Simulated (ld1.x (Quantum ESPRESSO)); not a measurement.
## PBE RRKJ dataset for Sn, scalar-relativistic all-electron reference.

```json
{
 "Element": "Sn (Z = 50)",
 "Generator": "ld1.x (Quantum ESPRESSO) 7.5",
 "Type": "norm-conserving RRKJ (Kleinman–Bylander form)",
 "Functional": "PBE",
 "Relativity": "scalar-relativistic",
 "Frozen core": "[Kr] 4d10",
 "Valence charge": "4",
 "Reference configuration": "5s2 5p1 (charge +1)",
 "Partial waves": "5p (bound): rc 0.85 bohr; 5d channel at 0.35 Ry: rc 1.80 bohr; 5s (bound): rc 1.95 bohr",
 "Local potential": "the s channel",
 "Core correction": "a·sin(br)/r model core inside 0.60 bohr"
}
```

All-electron outer shells of the reference configuration (PBE, scalar-relativistic, ld1.x):

```
shell  level (eV)  outermost node (bohr)  outermost maximum (bohr)
   5s      -17.81                   0.98                      1.99
   5p      -10.25                   1.08                      2.43
```

Does the generator finish with these settings?

No. ld1.x (Quantum ESPRESSO) 7.5 stopped with "compute_phi: phi has nodes before r_c": the RRKJ expansion in Bessel functions gave a pseudo-wave with a node inside its radius. The 5p radius of 0.85 bohr lies inside the outermost node of the all-electron wave at 1.08 bohr. Before that it printed "This function has    1 nodes for 0 < r <    0.850".

Time and hardware: the calculation behind this lasted 0.1 s of wall time on one thread (processor not recorded).
